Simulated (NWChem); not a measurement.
# BNH6; SMILES of its parts B.N

```xyz
8

B      0.0000     0.0000     0.9161
H      0.8345     0.8345     1.2417
H     -1.1400     0.3055     1.2417
H      0.3055    -1.1400     1.2417
N      0.0000     0.0000    -0.7196
H      0.9188    -0.2462    -1.0894
H     -0.2462     0.9188    -1.0894
H     -0.6726    -0.6726    -1.0894
```
Atoms are numbered in this order, from 1.

Results from NWChem. Pople sets run with spherical d functions. Medium grid unless said otherwise, to which SCAN and Minnesota functionals are sensitive. All runs use the structure optimised with PBE0/def2-SVP. Hybrids' shares of exact exchange are those that their runs print; pure functionals count as 0. The functionals differ in more than this share.

```
row             share of exact exchange  highest occupied level (eV)
--------------  -----------------------  ---------------------------
PBE/6-31G*                         0.00                        -5.97
MN15-L/6-31G*                      0.00                        -6.58
B3LYP/6-31G*                       0.20                        -7.19
B97-2/6-31G*                       0.21                        -7.20
r2SCAN0/6-31G*                     0.25                        -7.68
MN15/6-31G*                        0.44                     withheld
```

Problem. Fit a straight line of the last column on the one before it, predict the withheld value, and compare with the run.

Solution. 
1. Means of the 5 shown rows: x = 0.132, y = -6.924. Slope Σ(x − x̄)(y − ȳ)/Σ(x − x̄)² = -0.3002/0.05948 = -5.046; intercept -6.258.
2. The shown rows scatter about the line by 0.215 (root mean square); the largest residual is -0.32, at MN15-L/6-31G*.
3. At x = 0.44 (MN15/6-31G*; beyond the shown range) the line gives -8.48.
4. The run gives -8.07, +0.41 from the line, 1.9 times the scatter.
